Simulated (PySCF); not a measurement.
CH8GeSi. Atoms are numbered in the order given.

```xyz
11

Si    -0.2047     2.1033     0.0000
C      0.8853     0.5653     0.0000
Ge    -0.0915    -1.1489     0.0000
H      0.6230     3.3467     0.0000
H     -1.0783     2.1176    -1.2105
H     -1.0783     2.1176     1.2105
H      1.5410     0.5822     0.8866
H      1.5410     0.5822    -0.8866
H     -0.9848    -1.2445    -1.2549
H     -0.9848    -1.2445     1.2549
H      0.9038    -2.3291     0.0000
```

Coordinates come from a B3LYP-D3(BJ)/def2-SVP optimisation.

These are PySCF with PBE/def2-TZVP values and carry that method's errors.

ESP charges are fitted to the potential on shells at 1.4 to 2.0 van der Waals radii. Atomic charges (e):

```csv
atom,ESP fit,meta-Löwdin,Mulliken,Löwdin,IAO
Si1,0.21,0.43,0.14,0.20,0.57
C2,-0.29,-0.62,-0.42,-0.59,-0.77
Ge3,0.17,0.30,0.08,0.34,0.42
H4,-0.07,-0.08,-0.03,-0.03,-0.11
H5,-0.06,-0.08,-0.02,-0.03,-0.11
H6,-0.06,-0.08,-0.02,-0.03,-0.11
H7,0.12,0.14,0.14,0.15,0.17
H8,0.12,0.14,0.14,0.15,0.17
H9,-0.04,-0.05,0.00,-0.05,-0.07
H10,-0.04,-0.05,0.00,-0.05,-0.07
H11,-0.06,-0.05,-0.01,-0.05,-0.07
```
